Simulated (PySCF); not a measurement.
Job file and geometry (Å, from GFN2-xTB) of an NMR shielding run on `InChI=1S/C6H12Se/c1-2-3-5-4-6(5)7/h5-7H,2-4H2,1H3/t5-,6+/m1/s1`, PySCF 2.14.0, density-fitted response routines, GIAO PBE0/pcSseg-1 NMR shielding, non-relativistic, gas phase; density fitting, a coarse starting grid and PySCF grid level 2 are the driver's defaults:

```
{"job": {"kind": "nmr", "xc": "PBE0", "basis": "pcSseg-1"}, "charge": 0, "multiplicity": 1}
C      2.342490     1.359348     0.184874
C      1.281990     0.408644     0.723527
C      0.451608    -0.204847    -0.402765
C     -0.610540    -1.135596     0.129132
C     -1.817181    -1.459469    -0.696141
C     -1.962990    -0.636043     0.548396
Se    -2.484452     1.228965     0.357898
H      3.027261     0.831589    -0.475534
H      1.878672     2.166953    -0.376932
H      2.917689     1.793913     0.998914
H      0.618234     0.951440     1.402449
H      1.761177    -0.388649     1.296620
H     -0.023294     0.595048    -0.976022
H      1.107776    -0.758155    -1.080148
H     -0.210687    -1.937350     0.742137
H     -1.913803    -0.949846    -1.645039
H     -2.211087    -2.465042    -0.700507
H     -2.441464    -1.091671     1.407922
H     -1.721202     1.700019     1.495100
```

Problem. What does the program print?

Solution. 
```
coarse grid: 68080 points
cycle   1  E = -2636.4746446585  dE = -2.347e-01  |g| = 7.502e-01  |ddm| = 3.898e+00
cycle   2  E = -2636.4723947483  dE =  2.250e-03  |g| = 5.545e-01  |ddm| = 7.756e-01
cycle   3  E = -2636.5217372115  dE = -4.934e-02  |g| = 1.329e-01  |ddm| = 5.528e-01
cycle   4  E = -2636.5260555540  dE = -4.318e-03  |g| = 3.133e-02  |ddm| = 1.747e-01
cycle   5  E = -2636.5262894924  dE = -2.339e-04  |g| = 1.050e-02  |ddm| = 4.193e-02
cycle   6  E = -2636.5263159950  dE = -2.650e-05  |g| = 1.350e-03  |ddm| = 1.027e-02
cycle   7  E = -2636.5263162939  dE = -2.989e-07  |g| = 6.640e-04  |ddm| = 1.821e-03
final grid: 144792 points
cycle   8  E = -2636.5263824745  dE =  6.944e-10  |g| = 9.110e-04  |ddm| = 2.615e-03
cycle   9  E = -2636.5263822730  dE =  2.015e-07  |g| = 1.287e-03  |ddm| = 1.928e-03
cycle  10  E = -2636.5263826779  dE = -4.049e-07  |g| = 6.795e-05  |ddm| = 1.130e-03
cycle  11  E = -2636.5263826790  dE = -1.156e-09  |g| = 1.087e-05  |ddm| = 7.306e-05
cycle  12  E = -2636.5263826791  dE = -2.956e-11  |g| = 5.046e-06  |ddm| = 1.842e-05
converged SCF energy = -2636.5263826791

GIAO shielding tensors (ppm)
atom      isotropic    diamagn.    paramagn.     s11        s22        s33       span
  0 C      170.104     245.231     -75.127    158.757    163.038    188.516     29.759
  1 C      159.338     247.836     -88.497    147.769    157.027    173.220     25.451
  2 C      149.778     247.191     -97.413    132.001    142.612    174.719     42.718
  3 C      166.611     246.526     -79.915    138.179    155.672    205.983     67.804
  4 C      173.620     254.762     -81.142    146.685    167.816    206.357     59.672
  5 C      166.565     251.914     -85.349    128.769    159.489    211.438     82.670
  6 Se    1860.822    2998.810   -1137.988   1516.731   1688.843   2376.892    860.161
  7 H       30.799      28.788       2.011     26.349     28.732     37.317     10.968
  8 H       30.760      29.359       1.401     26.053     30.043     36.185     10.132
  9 H       30.470      27.496       2.974     25.678     27.437     38.295     12.617
 10 H       30.206      32.943      -2.737     24.448     31.882     34.288      9.840
 11 H       30.407      31.778      -1.371     25.356     30.135     35.730     10.374
 12 H       30.137      31.884      -1.747     25.484     32.117     32.810      7.325
 13 H       30.022      31.949      -1.927     24.299     30.007     35.759     11.460
 14 H       30.889      31.963      -1.074     23.812     28.529     40.327     16.515
 15 H       31.537      31.691      -0.154     25.574     30.254     38.782     13.208
 16 H       30.792      30.812      -0.019     24.926     25.697     41.754     16.828
 17 H       29.357      31.245      -1.887     20.011     27.638     40.423     20.411
 18 H       29.470      30.838      -1.368     20.024     26.436     41.952     21.928
```

Relativistic effects, spin–orbit coupling among them, are left out; they matter for Se and for the light atoms bonded to it.

Size and cost of the density-fitted run: 203 basis functions, 50 s wall time on 1 thread of an x86-64 server CPU, shared host.
